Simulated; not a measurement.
Effect of the nuclear size on the radium ion Ra+, [Rn] 7s1. All-electron calculation, Dirac Kohn-Sham, BLYP, spin-unpolarised, spherical densities, finite nucleus; Fermi nuclear charge, rms radius 5.7211 fm. Program: a radial shooting solver on a logarithmic mesh with Libxc functionals. The rms radius is varied about that value; shifts are against it.

rms radius (fm),total energy shift (eV),density at nucleus (e/bohr^3),1s1/2 shift (meV),2s1/2 shift (meV),6s1/2 shift (meV),6p1/2 shift (meV),7s1/2 shift (meV),7p1/2 (empty) shift (meV)
4.9774,-59.9,4.763e+06,-23500,-3790,-8.94,0.784,-0.983,0.258
5.292,-35.1,4.616e+06,-13700,-2220,-5.23,0.458,-0.575,0.151
5.7211,0,4.436e+06,0.000,0.000,0.000,0.000,0.000,0.000
6.1902,39.8,4.261e+06,15600,2520,5.94,-0.520,0.653,-0.172
6.9797,110,4.006e+06,43200,6970,16.4,-1.44,1.81,-0.475

Slopes of the eigenvalues against <r^2> in GHz/fm^2, as finite differences over the two radii next to the reference (eigenvalue slopes, not the field-shift constants of lines): 1s1/2 688000, 2s1/2 111000, 6s1/2 262, 6p1/2 -22.9, 7s1/2 28.8, 7p1/2 (empty) -7.57.

Run times: 5 timed runs behind this took 0.25 to 0.26 s of wall time each (median 0.25 s), on one thread (processor not recorded).
